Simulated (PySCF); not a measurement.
Cards and structures have been mixed up. Pair them.

Structures:
1. `c1ccc2[se]ccc2c1`
2. `CO/C=C\C(C)C`
3. `CC(Br)(C)C`

Card P (geometry PBE0-D3(BJ)/def2-SVP):
- Rotational constants A, B, C: 5.434, 1.229, 1.174 GHz
- Static isotropic polarisability (wB97X-D/def2-SVPD): 82.9 au
- Core binding energies (ΔSCF SCAN, pcX-2 on the ionised atom, pcseg-1 elsewhere, spin-free X2C): C1s 289.5, C1s 290.1 (×2), C1s 290.3, C1s 291.4, C1s 292.4, O1s 538.7 eV
- Lowest singlet excitation (TDDFT wB97X-D/def2-SVPD): 6.31 eV (196 nm, f = 0.041)
- Point group: C1

Card Q (geometry PBE0-D3(BJ)/def2-SVP):
- Rotational constants A, B, C: 2.709, 0.944, 0.700 GHz
- Static isotropic polarisability (PBE0/def2-SVPD): 117.1 au
- Dipole moment (PBE0/def2-SVPD): 0.52 D
- Lowest triplet excitation (Tamm–Dancoff) (TDA PBE0/def2-SVPD): 3.31 eV
- Isotropic shieldings of nuclei other than C and H, by class (GIAO PBE0/pcSseg-1): 1242 (1 Se) ppm
- Vertical ionisation energy (ΔSCF PBE0/def2-SVPD): 7.97 eV
- 13C chemical shifts (computed TMS as zero) by class (GIAO PBE0/pcSseg-1): 152.3 (1 C), 144.3 (1 C), 140.4 (1 C), 132.0 (1 C), 130.7 (1 C), 130.4 (1 C), 129.6 (1 C), 129.3 (1 C) ppm

Card R (geometry PBE0-D3(BJ)/def2-SVP):
- Rotational constants A, B, C: 4.545, 2.043, 2.042 GHz
- Static isotropic polarisability (wB97X-D/def2-SVPD): 73.0 au
- Lowest triplet excitation (Tamm–Dancoff) (TDA wB97X-D/def2-SVPD): 5.43 eV
- Strongest line among the 10 lowest singlet transitions (TDDFT wB97X-D/def2-SVPD): S5 at 8.45 eV (147 nm, f = 0.451)
- Isotropic shieldings of nuclei other than C and H, by class (GIAO CAM-B3LYP/pcSseg-2): 1885 (1 Br) ppm
- 13C chemical shifts (computed TMS as zero) by class (GIAO CAM-B3LYP/pcSseg-2): 74.1 (1 C), 38.8 (3 C) ppm
- Dipole moment (wB97X-D/def2-SVPD): 2.46 D

All species are isolated and taken at one optimised geometry, non-relativistic unless stated. Electronic properties by PySCF. NMR classes are plain means over equivalent atoms (diastereotopic ones count apart unless rotation or inversion swaps them), as if these changed places fast.

Problem. Which card belongs to which structure?

Solution. P = 2, Q = 1, R = 3. What ties each card to its structure:
- 1 (card Q), C8H6Se, monoisotopic mass 182.0 u, 9 heavy atoms: 8 C in 8 classes; the least shielded carbon (152.3 ppm) is a ring-fusion aromatic carbon; an asymmetric top with C = 0.700 GHz, the lowest such constant on the cards; polarisability 117.1 au for 88 electrons; dipole 0.52 D. NMR values of atoms bound to Se lack the spin–orbit term that these neighbours bring.
- 2 (card P), C6H12O, monoisotopic mass 100.1 u, 7 heavy atoms: core lines of C and O; point group C1; an asymmetric top with C = 1.174 GHz; polarisability 82.9 au for 56 electrons.
- 3 (card R), C4H9Br, monoisotopic mass 136.0 u, 5 heavy atoms: 4 C in 2 classes; the least shielded carbon (74.1 ppm) is an sp3 C–Br carbon; a prolate symmetric top (constants that symmetry makes equal differ by optimisation noise) with C = 2.042 GHz, the highest such constant on the cards; polarisability 73.0 au for 68 electrons; dipole 2.46 D. NMR values of atoms bound to Br lack the spin–orbit term that these neighbours bring.

Timing: 9 timed runs behind this (inputs of 14 to 19 atoms) took 35 s to 3.2 min of wall time each (median 63 s), on one thread of Arm Neoverse V1 (where recorded). For example: PBE0/pcSseg-1 NMR shielding (15 atoms), 35 s; PBE0-D3(BJ)/def2-SVP geometry optimisation (3 runs, 14 to 19 atoms), 53 to 63 s each; TDDFT wB97X-D/def2-SVPD (2 runs, 14 to 19 atoms), 63 to 90 s each; CAM-B3LYP/pcSseg-2 NMR shielding (14 atoms), 85 s; TDDFT PBE0/def2-SVPD (15 atoms), 3.2 min. This isn't a like-for-like benchmark. Some hosts were shared, so the times are rough.
